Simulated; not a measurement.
Cn, 112 electrons, occupied as [Rn] 5f14 6d10 7s2 (a chosen configuration; the ground configuration is not known). Calculated with a radial shooting solver on a logarithmic mesh with Libxc functionals: scalar-relativistic Kohn-Sham, LDA (Slater exchange, Perdew-Wang correlation), spin-polarised, spherical densities, finite nucleus; Fermi nuclear charge, rms radius 6.07 fm (estimated from 0.836 A^(1/3) + 0.57 fm).

Local quantities along the radius. ELF = 1/(1 + alpha^2) is the electron localisation function; alpha = (tau - tau_W)/tau_unif compares the Pauli kinetic energy density with that of the uniform gas (summed over spins); s = |grad rho|/(2 (3 pi^2)^(1/3) rho^(4/3)) is the reduced gradient. tau is taken from the large components.

r (bohr)	ELF	alpha	s
0.0005292	1.000	0.01113	1.279
0.0007346	1.000	0.01397	1.097
0.001028	1.000	0.01835	0.9528
0.001438	0.999	0.02541	0.8484
0.001997	0.999	0.03729	0.7818
0.002794	0.996	0.06036	0.7478
0.003879	0.988	0.1079	0.7468
0.005428	0.952	0.2238	0.7739
0.007535	0.794	0.5097	0.7995
0.01054	0.451	1.104	0.7205
0.01475	0.343	1.383	0.4498
0.02048	0.571	0.8669	0.2873
0.02866	0.754	0.5716	0.3555
0.03979	0.616	0.7898	0.4748
0.05568	0.348	1.369	0.3390
0.07791	0.601	0.8149	0.2026
0.1082	0.641	0.7480	0.3790
0.1513	0.339	1.397	0.2802
0.2101	0.661	0.7157	0.2135
0.294	0.530	0.9408	0.4982
0.4114	0.381	1.276	0.2300
0.5711	0.644	0.7440	0.3312
0.7991	0.450	1.105	0.4789
1.109	0.514	0.9721	0.4746
1.552	0.538	0.9261	0.6002
2.155	0.482	1.037	0.8275
3.016	0.356	1.346	1.413
4.22	0.112	2.817	3.099
5.858	0.008	11.23	8.905
8.197	0.000	111.6	38.53

On this mesh the ELF has minima near r = 0.015, 0.056, 0.15, 0.35, 0.80 bohr, which separate the shells, and maxima near 0.029 (0.75), 0.091 (0.69), 0.25 (0.69), 0.57 (0.64), 1.3 (0.55).

Self-consistent cycle (total energy in hartree, residual of the potential): 1: -46887.56047, 2e+01; 2: -46891.64825, 1e+01; 3: -46888.21408, 2e+00; 4: -46886.95148, 2e-01; 5: -46886.92030, 2e-02; 6: -46886.92358, 1e-02; 7: -46886.92347, 7e-03; 8: -46886.92343, 5e-04; 9: -46886.92346, 2e-04; 10: -46886.92345, 1e-05; 11: -46886.92345, 7e-06; 12: -46886.92345, 1e-07; 13: -46886.92345, 2e-08; 14: -46886.92345, 5e-10.

Cost: the calculation behind this needed 0.51 s of wall time on one thread (processor not recorded).
